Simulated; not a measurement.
Reactions of C₂H₉BSSi (`CCBS[SiH3]`).

Computed with an electronic-structure code on PBE0-D4/def2-TZVP structures; ΔE is electronic, products minus reactants. CBS: MP2 limit from def2 TZ/QZ plus the TZ coupled-cluster correction, frozen cores. This one scheme is used for every species. Functionals use def2-TZVPP. B3LYP here is the variant with VWN-RPA as its local correlation; programs differ in this. def2 core potentials past Kr. For Mg, Se, Sn outer-core shells are correlated without core-valence functions, which leaves a few kJ/mol of doubt a bond. Scalar relativity is left out up to krypton. One conformer a species, not always the lowest.

```csv
reaction,CCSD(T)/CBS(def2) (eV)
`CCBS[SiH3]` + `CB1CN1` → `CB1CN1[SiH3]` + `CCBS`,-0.23
`CCBS[SiH3]` + `C[O][Mg][OH]` → `C[O][Mg][O][SiH3]` + `CCBS`,-0.77
`CCBS[SiH3]` + `OB(Cl)Cl` → `CCOB(Cl)Cl` + `BS[SiH3]`,?
`CCBS[SiH3]` + `N=C(N)[SeH]` → `N=C(N)[Se][SiH3]` + `CCBS`,-0.13
`CCBS[SiH3]` + `[OH][Sn][Cl]` → `[SiH3][O][Sn][Cl]` + `CCBS`,-0.64
`CCBS[SiH3]` + `[SiH3]OBS` → `CSBO[SiH3]` + `CBS[SiH3]`,-0.03
`CCBS[SiH3]` + `CCC(C)CC` → `CCCCC(C)CC` + `BS[SiH3]`,?
`CCBS[SiH3]` + `[OH][SnH]([F])[F]` → `[F][SnH]([F])[O][SiH3]` + `CCBS`,-0.51
`CCBS[SiH3]` + `OB(O)O[SiH3]` → `OB(O[SiH3])O[SiH3]` + `CCBS`,-0.26
`CCBS[SiH3]` + `N[Si](O)(O)O` → `CO[Si](N)(O)O` + `CBS[SiH3]`,?
```

Q: Fill in the missing values. (Best estimate.)

A: the program gave: `CCBS[SiH3]` + `OB(Cl)Cl` → `CCOB(Cl)Cl` + `BS[SiH3]`: +0.77 eV; `CCBS[SiH3]` + `CCC(C)CC` → `CCCCC(C)CC` + `BS[SiH3]`: +0.38 eV; `CCBS[SiH3]` + `N[Si](O)(O)O` → `CO[Si](N)(O)O` + `CBS[SiH3]`: +0.49 eV.

Largest T1 diagnostic: 0.017, for `[OH][Sn][Cl]`.

Wall-clock times of runs on species here (4 to 26 atoms): PBE0-D4/def2-TZVPP single point (24 runs), 0.75 to 39 s each on 2 to 6 threads, plus one NVIDIA H100 GPU for 4 of the runs; PBE0-D4/def2-TZVP vibrational analysis (17 runs), 16 s to 4.3 min each on 2 to 4 threads. They ran on various AMD EPYC, Arm Neoverse and Intel Xeon processors (where recorded). Some hosts and some GPUs were shared, and the program was a development build.
